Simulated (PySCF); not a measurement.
**Spinor energies of Sg⁷⁰⁺ (seaborgium, charge +70)**

Start: [Kr]. Calculated with PySCF 2.14 in an uncontracted even-tempered set (15 s from 14 bohr⁻², ratio 2.8; 14 p from 19 bohr⁻², ratio 2.8; 9 d from 33 bohr⁻², ratio 2.8; 4 f from 81 bohr⁻², ratio 3): generalised Hartree-Fock with the X2C-1e Hamiltonian and a Gaussian nucleus; spin-orbit coupling (SO) screened by Boettger's factors.

```json
{"spinor shell": "1s1/2", "electrons": "2", "ε, screened SO (eV)": "-170374.3", "weight of nominal j (screened SO)": "1.000", "rms radius, screened SO (bohr)": "0.0120"}
{"spinor shell": "2s1/2", "electrons": "2", "ε, screened SO (eV)": "-37611.3", "weight of nominal j (screened SO)": "1.000", "rms radius, screened SO (bohr)": "0.0491"}
{"spinor shell": "2p1/2", "electrons": "2", "ε, screened SO (eV)": "-36598.6", "weight of nominal j (screened SO)": "1.000", "rms radius, screened SO (bohr)": "0.0404"}
{"spinor shell": "2p3/2", "electrons": "4", "ε, screened SO (eV)": "-28632.8", "weight of nominal j (screened SO)": "1.000", "rms radius, screened SO (bohr)": "0.0520"}
{"spinor shell": "3s1/2", "electrons": "2", "ε, screened SO (eV)": "-13191.9", "weight of nominal j (screened SO)": "1.000", "rms radius, screened SO (bohr)": "0.125"}
{"spinor shell": "3p1/2", "electrons": "2", "ε, screened SO (eV)": "-12741.3", "weight of nominal j (screened SO)": "1.000", "rms radius, screened SO (bohr)": "0.118"}
{"spinor shell": "3p3/2", "electrons": "4", "ε, screened SO (eV)": "-10750.7", "weight of nominal j (screened SO)": "1.000", "rms radius, screened SO (bohr)": "0.139"}
{"spinor shell": "3d3/2", "electrons": "4", "ε, screened SO (eV)": "-10098.6", "weight of nominal j (screened SO)": "1.000", "rms radius, screened SO (bohr)": "0.119"}
{"spinor shell": "3d5/2", "electrons": "6", "ε, screened SO (eV)": "-9729.8", "weight of nominal j (screened SO)": "1.000", "rms radius, screened SO (bohr)": "0.124"}
{"spinor shell": "4s1/2", "electrons": "2", "ε, screened SO (eV)": "-6261.7", "weight of nominal j (screened SO)": "1.000", "rms radius, screened SO (bohr)": "0.261"}
{"spinor shell": "4p1/2", "electrons": "2", "ε, screened SO (eV)": "-6066.9", "weight of nominal j (screened SO)": "1.000", "rms radius, screened SO (bohr)": "0.253"}
{"spinor shell": "4p3/2", "electrons": "4", "ε, screened SO (eV)": "-5396.5", "weight of nominal j (screened SO)": "1.000", "rms radius, screened SO (bohr)": "0.279"}
```

| quantity | screened SO |
| --- | --- |
| E (hartree) | -36245.97726 |
| M_J | 0 |
| ⟨J²⟩ | 0.000 |
| ⟨L²⟩ | 0.423 |
| ⟨S²⟩ | 0.423 |

Breit and QED terms are absent; they matter most for the inner s and p1/2 levels.

Densities and radii are taken from the X2C orbitals without a picture-change correction, which distorts them close to the nucleus.
